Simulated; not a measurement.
Program: an electronic-structure code. Geometries: PBE0-D4/def2-TZVP. ΔE: electronic, gas phase. CCSD(T)/CBS adds triple-zeta CCSD(T) − MP2 to the extrapolated MP2 energy (def2 sets, frozen cores). This one scheme is used for every species. Functionals use def2-TZVPP. B3LYP here is the variant with VWN-RPA as its local correlation; programs differ in this. Each species was taken in one conformer, which may not be the lowest.

`CS[SiH2]O` + `FBS` → `O[SiH2]SBF` + CH₃SH  (ligand exchange at the Si–S bond)

| level | ΔE (kJ/mol) | difference from CCSD(T)/CBS |
| --- | --- | --- |
| PBE-D4 | 7.1 | 2.3 |
| PBE0-D4 | 5.6 | 0.8 |
| ωB97X-V | 4.8 | 0.0 |
| ωB97M-V | 4.8 | 0.0 |
| PBE | 6.7 | 1.9 |
| B3LYP | 5.7 | 0.9 |
| HF/def2-TZVPP | 2.7 | -2.1 |
| MP2/def2-TZVPP | 4.3 | -0.5 |
| SCS-MP2/def2-TZVPP | 4.1 | -0.7 |
| CCSD/def2-TZVPP | 4.3 | -0.5 |
| CCSD(T)/def2-TZVPP | 4.7 | -0.1 |
| MP2/def2-QZVPP | 4.3 | -0.5 |
| SCS-MP2/def2-QZVPP | 4.0 | -0.8 |
| HF/CBS(def2) | 2.3 | -2.5 |
| MP2/CBS(def2) | 4.4 | -0.4 |
| CCSD/CBS(def2) | 4.4 | -0.4 |
| CCSD(T)/CBS | 4.8 | 0 |

Largest T1 diagnostic among the species: 0.014.

CCSD(T)/CBS has its own doubt, a few kJ/mol and more with outer-core shells, so smaller differences from it don't rank the levels.

Wall-clock times of runs on species here (5 to 10 atoms): PBE-D4/def2-TZVPP single point (4 runs), 0.4 to 3.8 s each; CCSD(T)/def2-QZVPP single point (2 runs), 14 s to 3.1 min each. They ran on 2 to 4 threads of Arm Neoverse V1 or Intel Xeon 6975P-C (where recorded). Some hosts were shared with other jobs. The program was a development build.
